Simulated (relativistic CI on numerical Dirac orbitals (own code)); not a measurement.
**Ions with 16 electrons, Os⁶⁰⁺ to Pa⁷⁵⁺**

Method of calculation: Dirac-Coulomb-Breit CI, orbitals from a KLI potential per configuration, model QED, unscaled Slater integrals (own radial code, finite nucleus).

Configuration list (outside the closed core [Ne]): 3s²3p⁴, 3s3p⁵, 3p⁶, 3s²3p³3d, 3s3p⁴3d, 3s²3p²3d², 3s²3p3d³, 3s3p²3d³. Double excitations out of closed p, d and f shells are left out; levels of such configurations are missing from the list, as are those of other unlisted configurations, and high levels can miss mixing partners.

Energies above each ion's lowest level, in eV. Levels are followed by their leading LS label, which can pass from one level to another where the coupling changes.

```csv
Ion,3s²3p⁴ ³P2,3s²3p⁴ ¹S0,3s²3p³3d ³D°2,3s²3p³3d ³D°1,3s²3p³3d ³F°3
Os⁶⁰⁺,0,20.568,246.32,255.43,255.69
Ir⁶¹⁺,0,20.932,250.43,259.74,259.96
Pt⁶²⁺,0,21.296,254.54,264.07,264.25
Au⁶³⁺,0,21.662,258.67,268.41,268.56
Hg⁶⁴⁺,0,22.029,262.82,272.76,272.87
Tl⁶⁵⁺,?,?,?,?,?
Pb⁶⁶⁺,0,22.766,271.17,281.51,281.55
Bi⁶⁷⁺,0,23.136,275.36,285.91,285.92
At⁶⁹⁺,0,23.881,283.81,294.76,294.69
Rn⁷⁰⁺,0,24.256,288.06,299.21,299.1
Fr⁷¹⁺,0,24.632,292.33,303.68,303.53
Ra⁷²⁺,0,25.009,296.62,308.16,307.97
Ac⁷³⁺,0,25.388,300.93,312.67,312.44
Th⁷⁴⁺,0,25.769,305.25,317.19,316.92
Pa⁷⁵⁺,0,26.152,309.6,321.73,321.41
```

Question: Fill in the row of Tl⁶⁵⁺.

Answer: 3s²3p⁴ ³P2 0, 3s²3p⁴ ¹S0 22.397, 3s²3p³3d ³D°2 266.98, 3s²3p³3d ³D°1 277.13, 3s²3p³3d ³F°3 277.21 (eV).

The lowest level keeps the configuration 3s²3p⁴ and J = 2 throughout.

Between Z = 88 and 91 the energy of 3s²3p⁴ ¹S0 follows a local power law Z^1.3. For orientation: electrostatic splittings inside a shell grow about linearly with the screened charge, excitations that change n as its square, and fine structure as its fourth power; written in Z itself the exponents are larger, since the screened charge grows faster in proportion.

Time and hardware: 15 timed runs behind this needed 0.58 to 0.62 s of wall time each (median 0.59 s), on one thread of Intel Xeon Platinum 8259CL (Skylake/Cascade Lake). The hosts were shared with other jobs.
